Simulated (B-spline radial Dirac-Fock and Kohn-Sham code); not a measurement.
Neutral bohrium: differential elastic cross section for electrons at 215 eV

The computed values come from a radial B-spline solver: relativistic (Dirac) partial waves in the static field of the Dirac-Fock atom with Furness-McCarthy exchange, without polarisation or absorption potentials. Below a few hundred eV the neglected polarisation potential matters, most of all at small angles.

Input of the calculation (task.json; shells as n, l, electrons):

```json
{"items": [{
  "Z": 107,
  "q": 0,
  "cfg": [[1, 0, 2], [2, 0, 2], [2, 1, 6], [3, 0, 2], [3, 1, 6], [3, 2, 10], [4, 0, 2], [4, 1, 6], [4, 2, 10], [4, 3, 14], [5, 0, 2], [5, 1, 6], [5, 2, 10], [5, 3, 14], [6, 0, 2], [6, 1, 6], [6, 2, 5], [7, 0, 2]],
  "A": 270,
  "rrms": 5.9733,
  "do": "elastic",
  "energies": [[215.0, 0]],
  "theta": [5, 10, 15, 20, 25, 30, 35, 40, 45, 50, 55, 60, 65, 70, 75, 80, 85, 90, 95, 100, 105, 110, 115, 120, 125, 130, 135, 140, 145, 150, 155, 160, 165, 170, 175]
}]}
```

Launch: `python xray2_run.py task.json out`

| θ (°) | dσ/dΩ (a₀²/sr) | Sherman function |
| --- | --- | --- |
| 5 | 76.6 | 0.003 |
| 10 | 37.1 | 0.006 |
| 15 | 11.3 | 0.006 |
| 20 | 2.02 | -0.052 |
| 25 | 0.499 | -0.363 |
| 30 | 0.843 | -0.173 |
| 35 | 1.00 | -0.042 |
| 40 | 0.774 | 0.091 |
| 45 | 0.454 | 0.326 |
| 50 | 0.257 | 0.652 |
| 55 | 0.201 | 0.646 |
| 60 | 0.204 | 0.262 |
| 65 | 0.203 | -0.179 |
| 70 | 0.211 | -0.544 |
| 75 | 0.288 | -0.567 |
| 80 | 0.467 | -0.373 |
| 85 | 0.704 | -0.214 |
| 90 | 0.887 | -0.116 |
| 95 | 0.907 | -0.052 |
| 100 | 0.728 | 0.002 |
| 105 | 0.427 | 0.081 |
| 110 | 0.154 | 0.303 |
| 115 | 0.0539 | 0.766 |
| 120 | 0.177 | 0.140 |
| 125 | 0.446 | 0.012 |
| 130 | 0.692 | -0.016 |
| 135 | 0.754 | -0.029 |
| 140 | 0.579 | -0.045 |
| 145 | 0.274 | -0.099 |
| 150 | 0.0692 | -0.392 |
| 155 | 0.210 | -0.130 |
| 160 | 0.827 | -0.033 |
| 165 | 1.84 | -0.014 |
| 170 | 2.99 | -0.007 |
| 175 | 3.89 | -0.003 |

The total elastic cross section is 15.8 a₀², the first transport cross section 7.05 a₀² and the second, weighted with (3/2) sin²θ, 6.24 a₀². The mean deflection is ⟨1 − cos θ⟩ = 0.446, and 23 % of the collisions scatter beyond 90°.

On this grid of angles the cross section has minima near 25°, 55°, 65°, 115°, 150°, from interference among the few low partial waves with large phase shifts.
